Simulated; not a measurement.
Reactions of C2H6BFGe, SMILES `C[CH]1[GeH2][B]1F`.

Gas-phase electronic energies from the program, PBE0-D4/def2-TZVP geometries. CCSD(T)/CBS is the MP2 limit (def2-TZVPP, def2-QZVPP) plus CCSD(T) − MP2 in def2-TZVPP, frozen cores. This one scheme is used for every species, atoms too. Open shells (•) are unrestricted, without spin–orbit coupling. Spin–orbit coupling would lower the free atoms: a little for B, C, F; clearly for Ge. Bonds to Ge are less sure, by a few kJ/mol each and by 10 to 20 or more in all where they break to atoms, as the def2 sets lack core-valence functions. Scalar relativity is left out up to krypton. Each species was taken in one conformer, which may not be the lowest.

| reaction | CCSD(T)/CBS(def2) (kcal/mol) |
| --- | --- |
| `C[CH]1[GeH2][B]1F` → B• + 2 C• + F• + Ge• + 6 H• | ? |
| `C[CH]1[GeH2][B]1F` + `C=NC(=N)O` → `C=N/C(O)=N\C` + `F[B]1[CH2][GeH2]1` | 7.2 |
| `C[CH]1[GeH2][B]1F` → `F[B]1[CH2][GeH2]1` + `[CH2]` (triplet) | 104.2 |
| `C[CH]1[GeH2][B]1F` + `C#C[SiH](O)F` → `C#C[SiH](F)OC` + `F[B]1[CH2][GeH2]1` | 13.3 |
| `C[CH]1[GeH2][B]1F` + H₂ → `F[B]1[CH2][GeH2]1` + CH₄ | -16.0 |

Question: Fill in the missing values. (Best estimate.)

Answer: The calculation gave: `C[CH]1[GeH2][B]1F` → B• + 2 C• + F• + Ge• + 6 H•: +963.4 kcal/mol.

Largest T1 diagnostic: 0.015, for `C=NC(=N)O`.

Wall times of runs on species here (2 to 12 atoms): PBE0-D4/def2-TZVPP single point (9 runs), 0.05 to 3.9 s each; PBE0-D4/def2-TZVP vibrational analysis (9 runs), 0.15 s to 3.2 min each. They ran on 2 to 4 threads of various AMD EPYC and Arm Neoverse processors (where recorded). Some hosts were shared, and the program was a development build.
